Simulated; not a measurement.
Results of a calculation; reference values are marked as such.
Sr4+, 34 electrons, occupied as [Ar] 3d10 4s2 4p4. Code: a radial shooting solver on a logarithmic mesh with Libxc functionals. Model: non-relativistic Kohn-Sham, SCAN, spin-polarised, spherical densities, point nucleus; open shells are filled with parallel spins first (spin-orbit coupling, left out, can overturn this in heavy ions); meta-GGA in the generalised Kohn-Sham scheme; relativity is left out, which matters for an element this heavy.

Radial electron density D(r) = 4 pi r^2 rho(r):

| r (bohr) | D(r) (e/bohr) | spin D(r) |
|---|---|---|
| 0.005056 | 8.327 | 0.000140 |
| 0.005793 | 10.34 | 0.000199 |
| 0.006637 | 12.73 | 0.000286 |
| 0.007543 | 15.35 | 0.000409 |
| 0.008642 | 18.54 | 0.000606 |
| 0.009901 | 22.13 | 0.000912 |
| 0.01134 | 26.05 | 0.00139 |
| 0.01289 | 29.95 | 0.00207 |
| 0.01477 | 34.15 | 0.00318 |
| 0.01692 | 38.17 | 0.00489 |
| 0.01939 | 41.74 | 0.00748 |
| 0.02221 | 44.55 | 0.0114 |
| 0.02525 | 46.23 | 0.0167 |
| 0.02892 | 46.81 | 0.0247 |
| 0.03314 | 46.14 | 0.0360 |
| 0.03796 | 44.42 | 0.0512 |
| 0.04349 | 42.16 | 0.0708 |
| 0.04943 | 40.22 | 0.0935 |
| 0.05664 | 39.17 | 0.121 |
| 0.06489 | 39.87 | 0.149 |
| 0.07434 | 42.61 | 0.173 |
| 0.08517 | 47.02 | 0.187 |
| 0.0968 | 51.71 | 0.184 |
| 0.1109 | 55.68 | 0.160 |
| 0.1271 | 56.99 | 0.113 |
| 0.1456 | 54.68 | 0.0544 |
| 0.1668 | 49.14 | 0.00382 |
| 0.1895 | 42.52 | -0.00989 |
| 0.2172 | 36.49 | 0.0340 |
| 0.2488 | 33.59 | 0.142 |
| 0.285 | 34.49 | 0.289 |
| 0.3266 | 37.80 | 0.418 |
| 0.3712 | 40.70 | 0.460 |
| 0.4252 | 40.90 | 0.379 |
| 0.4872 | 36.94 | 0.201 |
| 0.5582 | 29.68 | 0.0235 |
| 0.6395 | 21.33 | -0.0192 |
| 0.7268 | 14.60 | 0.172 |
| 0.8327 | 9.870 | 0.586 |
| 0.954 | 7.579 | 1.13 |
| 1.093 | 6.746 | 1.60 |
| 1.242 | 6.253 | 1.83 |
| 1.423 | 5.357 | 1.75 |
| 1.63 | 4.007 | 1.38 |
| 1.868 | 2.541 | 0.910 |
| 2.14 | 1.340 | 0.493 |
| 2.432 | 0.6101 | 0.227 |
| 2.787 | 0.2131 | 0.0799 |
| 3.193 | 0.05825 | 0.0217 |
| 3.658 | 0.01216 | 0.00443 |
| 4.191 | 0.001879 | 0.000657 |
| 4.763 | 0.0002379 | 0.0000785 |

D(r) has 3 maxima, at r = 0.0287, 0.125, 0.402 bohr, and minima at 0.0580, 0.257 bohr, inside which lie 2.07, 11.11 electrons.

Cost: the calculation behind this needed 0.29 s of wall time on one thread (processor not recorded).
